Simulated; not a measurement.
Results of a calculation; reference values are marked as such.
The berkelium ion Bk+, configuration [Rn] 5f9 7s1 (the NIST ground configuration).

Code: a radial shooting solver on a logarithmic mesh with Libxc functionals. Model: scalar-relativistic Kohn-Sham, LDA (Slater exchange, Perdew-Wang correlation), spin-polarised, spherical densities, finite nucleus; open shells are filled with parallel spins first (spin-orbit coupling, left out, can overturn this in heavy ions); Fermi nuclear charge, rms radius 5.82 fm (estimated from 0.836 A^(1/3) + 0.57 fm).

Energy parts (hartree):
total: -32032.4866
kinetic: 38508.6156
electron-nucleus: -81856.1512
Hartree: 11819.5015
exchange-correlation: -504.4524

Orbitals (lengths in bohr, moments of r in powers of bohr; <r^-3> diverges for s and p1/2; r(90%) holds 90 % of the orbital's charge):
orbital  occ.  eigenvalue (hartree)  <r^-3>  r(90%)
1s up       1             -4849.768       -  0.0235
1s down     1             -4849.768       -  0.0235
2s up       1             -925.9486       -  0.0828
2s down     1             -925.9471       -  0.0828
2p up       3             -754.9226   59640  0.0819
2p down     3             -754.9213   59640  0.0819
3s up       1             -237.8883       -   0.201
3s down     1             -237.8668       -   0.201
3p up       3             -190.9908   14770   0.213
3p down     3             -190.9685   14770   0.213
3d up       5             -153.4146    1561   0.200
3d down     5             -153.3964    1561   0.200
4s up       1             -62.57274       -   0.420
4s down     1             -62.55675       -   0.420
4p up       3             -47.27804    3996   0.460
4p down     3             -47.26314    3996   0.460
4d up       5             -32.99322   388.9   0.487
4d down     5             -32.97682   388.9   0.487
4f up       7             -18.26438   88.89   0.495
4f down     7             -18.24167   88.90   0.495
5s up       1             -14.40802       -   0.848
5s down     1             -14.33897       -   0.846
5p up       3              -9.54537    1007   0.966
5p down     3              -9.45965    1013   0.965
5d up       5              -4.74100   81.32    1.15
5d down     5              -4.64161   81.86    1.15
5f up       7              -0.41707   8.896    1.99
5f down     2              -0.32112   8.660    2.08
6s up       1              -2.28371       -    1.89
6s down     1              -2.19169       -    1.90
6p up       3              -1.15062   152.6    2.43
6p down     3              -1.08007   147.1    2.46
7s up       1              -0.36425       -    5.11
7s down     0              -0.32660       -    5.30

The highest occupied level is 5f down at -8.738 eV. The configuration is held as typed, so some empty levels lie below it. The electron density at the nucleus is 1.05e+07 e/bohr^3 (large components only).

The calculation behind this took 4.7 s (wall time) on one thread (processor not recorded).
